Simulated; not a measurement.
Bonds to the group Y in adamantane-like cage (HGe)3(YGe)O6. Gas-phase values, no solvent. Each species was relaxed from one start; no search for lower structures was made at this level. Strings in code marks are SMILES.

Method: CAM-B3LYP-D3(BJ)/def2-SVP // PBE0-D3(BJ)/def2-SVP.

A: Y = 2,2,2-trifluoroethyl (adamantane-like cage (HGe)3(2,2,2-trifluoroethylGe)O6)
B: Y = phenyl (adamantane-like cage (HGe)3(phenylGe)O6)
C: Y = n-butyl
D: Y = ethyl (adamantane-like cage (HGe)3(ethylGe)O6)
E: Y = vinyl
F: Y = cyclopentyl

### Question
Pick the species with the highest HOMO.

### Answer
B (-8.84 eV); next is F (-9.84 eV).
